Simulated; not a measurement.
CH6FNSn can be A, `N[CH](F)[SnH3]`, or B, `FC[NH][SnH3]`.

Isolated molecules relaxed with PBE0-D4/def2-TZVP; ΔE leaves out vibrations. CCSD(T)/CBS is the MP2 limit (def2-TZVPP, def2-QZVPP) plus CCSD(T) − MP2 in def2-TZVPP, frozen cores. DFT in def2-TZVPP. B3LYP here is the variant with VWN-RPA as its local correlation; programs differ in this. Elements past krypton have def2 core potentials. For Sn outer-core shells are correlated without core-valence functions, which leaves a few kJ/mol of doubt a bond. Each species was taken in one conformer, which may not be the lowest.

A:

```xyz
10

N     0.3272    1.3216    0.8037
C    -0.4451    0.6605   -0.1622
F    -0.2487    1.1674   -1.4718
Sn    0.0089   -1.4678   -0.1981
H     0.1068    2.3060    0.8916
H     1.3232    1.2035    0.6806
H    -1.5044    0.8221    0.0495
H    -0.5102   -2.1587   -1.6670
H    -0.7624   -2.2398    1.1137
H     1.7046   -1.6148   -0.0400
```

B:

Z-matrix (Å, degrees):
```
C
N 1 1.399
F 1 1.414 2 113.4
H 1 1.094 2 110.8 3 -118.1
H 1 1.094 2 111.4 3 118.9
Sn 2 2.042 1 118.8 3 62.0
H 2 1.011 1 112.1 3 -75.4
H 6 1.707 2 112.3 1 -76.6
H 6 1.705 2 105.3 1 163.3
H 6 1.702 2 104.1 1 44.4
```

**Question.** Which is lower in electronic energy at CCSD(T)/CBS, and by how much? (An estimate is asked.)

**Answer.** Computed: B, by 8.3 kcal/mol.

**Question.** Give E(B) − E(A) in kcal/mol with r2SCAN-D4, CCSD/def2-TZVPP, ωB97M-V, B3LYP, HF/def2-TZVPP, PBE0-D4, B2PLYP. (An estimate is asked.)

**Answer.** The program gave: r2SCAN-D4 -7.2, CCSD/def2-TZVPP -8.6, ωB97M-V -7.4, B3LYP -7.5, HF/def2-TZVPP -10.7, PBE0-D4 -6.8, B2PLYP -8.3. None reverses the order clearly.

Largest T1 diagnostic: 0.013.

In def2-TZVPP, CCSD(T) changes the Hartree–Fock value by +2.4 kcal/mol (the triples alone add +0.2 kcal/mol) and MP2 changes it by +1.9 kcal/mol. From PBE to PBE0 (25 % exact exchange), in def2-TZVPP and without D4, E(B) − E(A) moves by −0.9 kcal/mol.

Wall times of runs on species here (10 atoms): PBE0-D4/def2-TZVPP single point (2 runs), 2.3 to 2.4 s each; r2SCAN-D4/def2-TZVPP single point (2 runs), 3.8 to 4.4 s each; wB97M-V/def2-TZVPP single point (2 runs), 8.5 to 10 s each; MP2/def2-QZVPP single point (2 runs), 15 to 17 s each; PBE0-D4/def2-TZVP relaxation (2 runs), 28 to 41 s each; CCSD(T)/def2-TZVPP single point (2 runs), 2.4 to 2.6 min each. They ran on 4 threads of Arm Neoverse V1 or Arm Neoverse V2. The hosts were shared, so the times are rough. The program was a development build.
